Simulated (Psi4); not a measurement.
The Psi4 input:
```
memory 2 GB

molecule mol {
0 1
N    -0.000000   -0.000000   -0.994361
P     0.000000    0.000000    0.464035
}

set {
  basis cc-pvdz
  reference rks
}

energy('pbe')
print_variables()
```

Predict the dipole moment from PBE/cc-pVDZ (Psi4).

2.33 D

What nuclear repulsion energy does PBE/cc-pVDZ give?

38.0991 Eh

Predict the total energy from PBE/cc-pVDZ.

-395.844976 Ha

Estimate the number of basis functions that PBE/cc-pVDZ returns for this input.

32
